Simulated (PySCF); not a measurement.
Geometry:
| atom | x (Å) | y (Å) | z (Å) |
| --- | --- | --- | --- |
| C1 | 3.172 | -0.151 | 0.410 |
| C2 | 2.136 | -0.485 | -0.335 |
| C3 | 1.155 | 0.492 | -0.915 |
| C4 | -0.196 | 0.232 | -0.322 |
| C5 | -1.138 | -0.446 | -0.991 |
| C6 | -2.452 | -0.746 | -0.411 |
| O7 | -3.299 | -1.381 | -1.008 |
| Si8 | -2.720 | -0.050 | 1.381 |
| Si9 | -0.583 | 0.808 | 1.454 |
| H10 | 3.393 | 0.877 | 0.647 |
| H11 | 3.849 | -0.888 | 0.806 |
| H12 | 1.929 | -1.523 | -0.560 |
| H13 | 1.124 | 0.367 | -2.002 |
| H14 | 1.472 | 1.510 | -0.682 |
| H15 | -0.975 | -0.807 | -2.002 |
| H16 | -3.077 | -1.160 | 2.267 |
| H17 | -3.851 | 0.879 | 1.357 |
| H18 | 0.421 | 0.220 | 2.350 |
| H19 | -0.368 | 2.262 | 1.491 |

Theory: GIAO PBE0/pcSseg-1 shieldings, coordinates at the GFN2-xTB level, in PySCF 2.14.0 with density-fitted response routines (non-relativistic Hamiltonian, one averaged value for each set of equivalent atoms, isolated molecule, one conformer).

Problem. Predict the 2D correlation tables (HSQC, COSY, HMBC).

Solution. 

HSQC (one-bond C–H):
```tsv
δH	δC
6.89 (H15)	160.3 (C5)
5.80 (H12)	144.8 (C2)
5.68 (H10)	125.7 (C1)
5.54 (H11)	125.7 (C1)
3.49 (H13/H14)	50.8 (C3)
```

COSY cross peaks (H two or three bonds apart, from the bond graph; peaks can be absent where the dihedral angle is near 90°):
```tsv
δH	δH
5.80 (H12)	5.68 (H10)
5.80 (H12)	5.54 (H11)
5.80 (H12)	3.49 (H13/H14)
5.68 (H10)	5.54 (H11)
4.32 (H18/H19)	3.86 (H16/H17)
```

HMBC (two and three bonds, from the bond graph):
```tsv
δH	δC
6.89 (H15)	236.4 (C6), 182.0 (C4), 50.8 (C3)
5.80 (H12)	182.0 (C4), 125.7 (C1), 50.8 (C3)
5.68 (H10)	144.8 (C2), 50.8 (C3)
5.54 (H11)	144.8 (C2), 50.8 (C3)
4.32 (H18/H19)	236.4 (C6), 182.0 (C4), 160.3 (C5), 50.8 (C3)
3.86 (H16/H17)	236.4 (C6), 182.0 (C4), 160.3 (C5)
3.49 (H13/H14)	182.0 (C4), 160.3 (C5), 144.8 (C2), 125.7 (C1)
```

δ = σ(ref) − σ, references computed at the same level: 1H and 13C against TMS.

Short H···H contacts in this conformer between protons four or more bonds apart (candidates for NOE cross peaks, intensity ∝ r⁻⁶): H13···H15 2.41 Å, H10···H14 2.42 Å.

Shifts are as computed. Against solution values, carbons near 30 ppm lie about +3 ppm off and those near 130 ppm about +5 ppm. Of 1211 compounds with measured shifts, 218 miss one by over three times the rms of a fit or turn the order of signals round; such compounds aren't used in these exercises.

Run time: the PBE0/pcSseg-1 NMR shielding run behind this (19 atoms in its input) needed 3.2 min of wall time on one thread of Intel Xeon at 2.5 GHz, with a peak memory of 1.1 GiB. The host was shared with other jobs, which can slow a run.
